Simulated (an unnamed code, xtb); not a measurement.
# Ranking isomers of C4H7ClOSi2

4 gas-phase structures of C4H7ClOSi2, from a drawn sample of its isomers (lower ones may exist). Each was relaxed with GFN2-xTB; where two conformers were screened, the lower at r2SCAN-D4/def2-SVP//GFN2-xTB is listed:

A. `C#C[C@@]1(Cl)C[SiH2]O[SiH2]1`, a singlet
B. `[SiH3][Si@H](Cl)c1ccco1`, a singlet
C. `C#C[Si@H](C=C)O[SiH2]Cl`, a singlet
D. `C#C[Si@@H]1O[SiH2]C[C@H]1Cl`, a singlet

Question: Estimate their order in r2SCAN-D4/def2-SVP//GFN2-xTB energy at these geometries, lowest first.

Answer: Calculated order at r2SCAN-D4/def2-SVP//GFN2-xTB: C (0.0), B (11.1), D (14.2), A (27.7) kcal/mol.

Energies above the lowest of each column, in kcal/mol; the last columns are at r2SCAN-D4/def2-SVP geometries and were run for some of them only (a dash: not run or not comparable):

| structure | GFN2-xTB | HF/STO-3G | r2SCAN-D4/def2-SVP//GFN2-xTB | r2SCAN-D4/def2-SVP | CCSD(T)/def2-SVP + ΔMP2/def2-TZVPP |
| --- | --- | --- | --- | --- | --- |
| C | 0.0 | 37.5 | 0.0 | 0.0 | 0.0 |
| B | 10.7 | 0.0 | 11.1 | 14.0 | 36.8 |
| D | 13.7 | 24.5 | 14.2 | 15.0 | 18.3 |
| A | 4.4 | 42.6 | 27.7 | – | – |

CCSD(T)/def2-SVP + ΔMP2/def2-TZVPP puts C lowest of those it was run on; HF/STO-3G picks B. CCSD(T)/def2-SVP + ΔMP2/def2-TZVPP orders those it was run on as C (0.0), D (18.3), B (36.8) kcal/mol. Flexible structures stand in one conformer each, not always the lowest. Frequencies (GFN2-xTB) were run for B, C, D alone. The ΔMP2 step shifts differences by up to 11.6 kcal/mol, which makes them less sure. ΔMP2 is the change of the MP2 energy from the smaller to the larger basis.

Over these structures GFN2-xTB departs from r2SCAN-D4/def2-SVP//GFN2-xTB by 8.6 kcal/mol on average once a common shift is removed. The r2SCAN-D4/def2-SVP//GFN2-xTB energy: about 2.8 s on a shared host (unnamed code, xtb 6.7.1).

Hardware used for the timed runs behind this: 4 threads of Arm Neoverse V1. The machines were shared with other jobs.
